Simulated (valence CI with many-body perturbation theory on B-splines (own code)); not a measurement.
# Ts LXXXVII in brief

Method: configuration interaction combined with many-body perturbation theory (CI+MBPT): three valence electrons over a frozen Dirac-Fock core [Ar] 3d10, a basis of 9 s, 9 p, 8 d, 6 f, 3 g, 1 h functions for each j, with the one-electron correlation potential Σ1, the two-electron term Σ2, the three-electron term Σ3, Breit, model QED; selected CI, second order for the rest, scaled by the run's own slope (own B-spline code, finite nucleus).

No measured spectrum was set against this ion. As an estimate, large intervals hold to a few tenths of a per cent, small ones and those within an open d or f shell to about a per cent. The start configuration was taken from a lighter ion of the sequence.

Levels are named by their leading jj configuration (3d3/2^4 stands for four electrons in 3d with j = 3/2), which in mixed levels can hold well under half, so a name can repeat and another be missing.

Rates and lifetimes use the calculated energies. Strong lines usually hold to 10 to 20 %, long lifetimes can be off by a factor of two.

(1) What is the ground level?

(2) Where does the other parity begin?

(3) How well does LS coupling describe the low levels?

(4) Among levels below 2669.7 eV, which E1 lines absorb most strongly from the ground level?

(5) What are the static dipole polarisabilities of the lowest levels?

(6) What is the ionisation energy?

## Answers

(1) (4s^2 4p1/2) J=1/2, composition 100 % 4s2 4p 2P°, g = 0.640.

(2) At (4s 4p1/2^2) J=1/2, 221.3 eV.

(3) Among the lowest 20 levels the leading LS term, summed over configurations, holds 64 % on average. For single configurations the figures are 63 % in LS and 99 % in jj coupling. Terms mix most in the J = 3/2 level at 1813.4 eV, where the leading one holds 34 %.

(4) to (4s^2 4d3/2) J=3/2 at 0.7797 nm, f = 1.34; to (4s 4p1/2 4p3/2) J=3/2 at 0.8314 nm, f = 0.759; to (4s 4p1/2 4p3/2) J=1/2 at 0.8297 nm, f = 0.619.

(5) (4s^2 4p1/2) J=1/2 0.00197 bohr³, of which the core gives 0.000223.

(6) 8895.3 eV.

Run time: the calculation behind this took 33 s on one thread of Arm Neoverse V1. The host was shared with other jobs.
